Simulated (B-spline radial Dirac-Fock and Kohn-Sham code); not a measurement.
# Energy-loss ionisation edge N5 (4d5/2) of Po

System: neutral polonium in the configuration [Xe] 4f14 5d10 6s2 6p4. These are calculated numbers from a radial B-spline solver; the model is the first Born approximation with generalised oscillator strengths from a Dirac-Hartree-Slater potential (longitudinal and transverse terms; continuum final states only, so no white lines or fine structure). The edge is taken at 473.0 eV (tabulated value).

Partial cross sections σ(β, Δ) in barn, integrated over a window Δ above the edge and up to the collection semi-angle β, for parallel illumination:

| E₀ (kV) | β (mrad) | Δ = 25 eV | Δ = 50 eV | Δ = 100 eV | Δ = 200 eV | Δ = 300 eV |
| --- | --- | --- | --- | --- | --- | --- |
| 60 | 10 | ? | ? | ? | ? | ? |
| 60 | 50 | 649 | 1420 | 2960 | 6250 | 9260 |
| 60 | 100 | 814 | 1760 | 3640 | 7760 | 11800 |
| 100 | 5 | 134 | 308 | 626 | 1170 | 1580 |
| 100 | 20 | 352 | 801 | 1670 | 3390 | 4870 |
| 100 | 50 | 520 | 1140 | 2360 | 5010 | 7490 |
| 100 | 100 | 593 | 1290 | 2680 | 5700 | 8630 |
| 120 | 5 | 139 | 320 | 654 | 1230 | 1670 |
| 120 | 10 | 233 | 538 | 1120 | 2190 | 3060 |
| 120 | 50 | 481 | 1050 | 2180 | 4630 | 6940 |
| 200 | 5 | 148 | 343 | 709 | 1370 | 1890 |
| 300 | 20 | 274 | 612 | 1280 | 2680 | 3950 |
| 300 | 50 | 336 | 741 | 1540 | 3260 | 4910 |
| 300 | 100 | 340 | 751 | 1560 | 3300 | 4990 |

Problem. Give the row for 60 kV and 10 mrad.

Solution. 243 b for 25 eV, 559 b for 50 eV, 1140 b for 100 eV, 2170 b for 200 eV, 2970 b for 300 eV.
